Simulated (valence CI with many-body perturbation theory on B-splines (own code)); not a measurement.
Results of a calculation; reference values are marked as such.
**Energy levels of Cn⁹⁸⁺**

Level of theory: relativistic CI+MBPT: four valence electrons over a frozen Dirac-Fock core [Ne], a basis of 11 s, 11 p, 10 d, 8 f, 5 g, 2 h functions for each j, with the one-electron correlation potential Σ1 (screened to all orders), the two-electron term Σ2, the three-electron term Σ3, Breit, model QED; selected single and double excitations, second order for the rest, scaled by the run's own slope (own B-spline code, finite nucleus).

The last digits are not significant, and no measured levels were compared; by estimate large intervals hold to a few tenths of a per cent, small ones and those within an open d or f shell to about a per cent. Among the levels kept, up to 890 cm⁻¹ of a level comes from second order outside the variational space, and about a tenth of that is noise between levels of different J, which matters for small intervals. The start configuration was taken from a lighter ion of the sequence.

Levels 91 to 135 of 187, with energies above the lowest level, (3s^2 3p1/2^2) J=0. "Leading %" is the weight of the configuration and term that name the level; weights of strongly mixed levels are sums over their largest components and can fall short. In the jj column 3d3/2^4 stands for four electrons in 3d with j = 3/2.

```csv
No.,Configuration,Term,J,E (× 10³ cm⁻¹),Leading %,Second component,Leading jj
91,3s 3p 3d2,3D°,1,61793,41,21 % 3s 3p 3d2 3P°,3s 3p1/2 3d3/2 3d5/2 (90 %)
92,3p3 3d,1P°,1,61816,18,12 % 3p3 3d 3D°,3p1/2^2 3p3/2 3d5/2 (61 %)
93,3s 3p 3d2,3P°,0,61842,49,27 % 3s 3p 3d2 5D°,3s 3p1/2 3d3/2 3d5/2 (99 %)
94,3s 3p 3d2,5D°,3,62019,12,10 % 3s 3p 3d2 3G°,3s 3p1/2 3d3/2 3d5/2 (83 %)
95,3s 3p 3d2,3P°,2,62022,23,16 % 3s 3p 3d2 5D°,3s 3p1/2 3d3/2 3d5/2 (100 %)
96,3s 3p 3d2,3F°,4,62114,32,13 % 3s 3p 3d2 5D°,3s 3p1/2 3d3/2 3d5/2 (84 %)
97,3s 3p 3d2,3F°,2,62279,12,10 % 3s 3p 3d2 3P°,3s 3p1/2 3d3/2 3d5/2 (84 %)
98,3s 3p 3d2,3G°,3,62283,21,16 % 3s 3p 3d2 1F°,3s 3p1/2 3d3/2 3d5/2 (82 %)
99,3s 3p 3d2,1P°,1,62454,14,11 % 3s 3p 3d2 3P°,3s 3p1/2 3d3/2 3d5/2 (73 %)
100,3s2 3d2,3F,4,63595,77,22 % 3s2 3d2 1G,3s^2 3d5/2^2 (99 %)
101,3s2 3d2,1D,2,63743,47,45 % 3s2 3d2 3P,3s^2 3d5/2^2 (99 %)
102,3s2 3d2,1S,0,64105,62,37 % 3s2 3d2 3P,3s^2 3d5/2^2 (99 %)
103,3p2 3d2,3F,3,64476,34,19 % 3p2 3d2 5G,3p1/2^2 3d3/2 3d5/2 (99 %)
104,3p2 3d2,3P,2,64628,23,19 % 3p2 3d2 3F,3p1/2^2 3d3/2 3d5/2 (99 %)
105,3p2 3d2,1G,4,64664,27,21 % 3p2 3d2 3H,3p1/2^2 3d3/2 3d5/2 (99 %)
106,3p2 3d2,3P,1,64722,39,29 % 3p2 3d2 5D,3p1/2^2 3d3/2 3d5/2 (99 %)
107,3s 3p 3d2,5D°,4,65858,36,20 % 3s 3p 3d2 3F°,3s 3p1/2 3d5/2^2 (100 %)
108,3s 3p 3d2,3D°,2,66073,25,18 % 3s 3p 3d2 3P°,3s 3p1/2 3d5/2^2 (100 %)
109,3s 3p 3d2,3G°,5,66093,42,21 % 3s 3p 3d2 5G°,3s 3p1/2 3d5/2^2 (100 %)
110,3s 3p 3d2,3D°,3,66295,31,22 % 3s 3p 3d2 3F°,3s 3p1/2 3d5/2^2 (100 %)
111,3s 3p 3d2,3G°,4,66338,29,19 % 3s 3p 3d2 1G°,3s 3p1/2 3d5/2^2 (100 %)
112,3s 3p 3d2,3D°,3,66358,37,16 % 3s 3p 3d2 3F°,3s 3p1/2 3d5/2^2 (99 %)
113,3s 3p 3d2,3F°,2,66430,28,24 % 3s 3p 3d2 1D°,3s 3p1/2 3d5/2^2 (99 %)
114,3s 3p 3d2,3D°,1,66444,30,15 % 3s 3p 3d2 3P°,3s 3p1/2 3d5/2^2 (99 %)
115,3s 3p 3d2,3P°,0,66471,75,20 % 3s 3p 3d2 5D°,3s 3p1/2 3d5/2^2 (100 %)
116,3s 3p 3d2,3P°,1,66717,47,20 % 3s 3p 3d2 1P°,3s 3p1/2 3d5/2^2 (99 %)
117,3p2 3d2,3F,4,69147,35,13 % 3p2 3d2 5D,3p1/2^2 3d5/2^2 (99 %)
118,3p2 3d2,3P,2,69297,23,16 % 3p2 3d2 1D,3p1/2^2 3d5/2^2 (99 %)
119,3p2 3d2,3P,0,69655,62,20 % 3p2 3d2 1S,3p1/2^2 3d5/2^2 (99 %)
120,3s2 3p 4s,3P°,0,72297,100,,3s^2 3p1/2 4s (100 %)
121,3s2 3p 4s,3P°,1,72325,67,33 % 3s2 3p 4s 1P°,3s^2 3p1/2 4s (100 %)
122,3s2 3p 4p,3D,1,73400,74,22 % 3s2 3p 4p 1P,3s^2 3p1/2 4p1/2 (100 %)
123,3s2 3p 4p,3P,0,73700,67,33 % 3s2 3p 4p 1S,3s^2 3p1/2 4p1/2 (100 %)
124,3s 3p2 4s,5P,1,74965,38,33 % 3s 3p2 4s 3S,3s 3p1/2^2 4s (100 %)
125,3s 3p2 4s,3P,0,75207,67,33 % 3s 3p2 4s 1S,3s 3p1/2^2 4s (100 %)
126,3s 3p3,3P°,2,75323,50,21 % 3s 3p3 5S°,3s 3p3/2^3 (100 %)
127,3s 3p3,1P°,1,75815,34,27 % 3s 3p3 3D°,3s 3p3/2^3 (99 %)
128,3s 3p2 4p,3P°,0,76102,54,38 % 3s 3p2 4p 5D°,3s 3p1/2^2 4p1/2 (100 %)
129,3s 3p2 4p,3P°,1,76104,33,19 % 3s 3p2 4p 5D°,3s 3p1/2^2 4p1/2 (100 %)
130,3p4,1D,2,78017,22,16 % 3s 3p2 3d 5P,3s 3p3/2^2 3d3/2 (67 %)
131,3p4,3P,1,78136,34,31 % 3s 3p2 3d 5P,3s 3p3/2^2 3d3/2 (66 %)
132,3s 3p2 3d,3F,3,78261,25,24 % 3s 3p2 3d 5D,3s 3p3/2^2 3d3/2 (99 %)
133,3p4,3P,1,78303,44,13 % 3s 3p2 3d 5P,3s 3p3/2^2 3d3/2 (55 %)
134,3s 3p2 3d,3F,4,78320,43,22 % 3s 3p2 3d 5F,3s 3p3/2^2 3d3/2 (100 %)
135,3p4,1D,2,78367,25,16 % 3s 3p2 3d 5D,3s 3p3/2^2 3d3/2 (62 %)
```

Where two levels of one J and parity lie close, their mixing, g and order are uncertain.

Time and hardware: the run behind this took 2.2 min of wall time on one thread of Arm Neoverse V2. The host was shared with other jobs.
